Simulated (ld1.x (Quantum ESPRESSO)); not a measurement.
Results of a calculation; reference values are marked as such.
# Hardness and transferability of assorted potentials

Generated with ld1.x 7.5 (TM, RRKJ, ultrasoft, PAW), atompaw 4.2 or ONCVPSP 4.0.1. The cutoff is in Ry: for ld1.x and atompaw files where the sum of valence levels is converged to 10 mRy in a Bessel basis, for ONCV files where the hardest occupied wave has 1 mHa per electron of residual kinetic energy. The error is the largest all-electron minus pseudo excitation energy over each file’s own four to seven test configurations (ionisations up to +4, promotions, holes and added fractions of an electron), all of which were solved. The labels leave out finer settings (local radius, basis sizes, second energies), which also bear on the numbers. Spin-polarised tests are not counted. The rows are a selection from randomly drawn settings: files with unsolved tests, undetermined cutoffs or missed reference levels are left out.

A true bound ghost makes a file unfit for plane-wave use even where its test errors are small: the radial tests pick states by their node count and pass the ghost by.

| element | potential | cutoff (Ry) | largest error (meV) | bound ghosts |
| --- | --- | --- | --- | --- |
| F | PAW, LDA (PZ), non-relativistic, rc 0.95/1.55/1.70 (spd), local smoothed, core correction yes, reference 2s1.75 2p5.25 | 35 | +39 | none |
| F | TM, PBEsol, non-relativistic, rc 0.65/1.10/0.95 (spd), local p, core correction yes, reference 2s2 2p5 | 140 | +679 | none |
| Ge | PAW, LDA (PZ), scalar-relativistic, rc 1.75/1.90/1.75 (spd), local smoothed, core correction yes, reference 4s1.75 4p2.25 | 10 | -307 | none |
| Ra | TM, LDA (PZ), scalar-relativistic, rc 4.05/4.20/3.35 (spd), local s, core correction no, reference 6d0 7s2 7p0 | 6 | +228 | none |

Question: Fill in the row for Au: TM semilocal, PW91, scalar-relativistic, rc 3.36/1.50/2.40 (spd), local d, core correction no, reference 5p6 5d10 6s1 6p0.

Answer: cutoff 60 Ry, largest error -224 meV, bound ghosts: none.

Question: Fill in the row for Co: TM, LDA (PZ), scalar-relativistic, rc 1.65/3.30/1.55/3.50 (spdf), local smoothed, core correction no, reference 3d7.5 4s1.5 4p0.

Answer: cutoff 110 Ry, largest error -253 meV, bound ghosts: s.

Question: Fill in the row for Br: RRKJ, PBEsol, fully relativistic, rc 1.55/1.45/1.60 (spd), local d, core correction yes, reference 4s2 4p4.5.

Answer: cutoff 55 Ry, largest error -66 meV, bound ghosts: p3/2, p1/2.

Cost: 7 timed runs behind this took 0.57 to 2.9 s of wall time each (median 1.3 s), on one thread (processor not recorded).
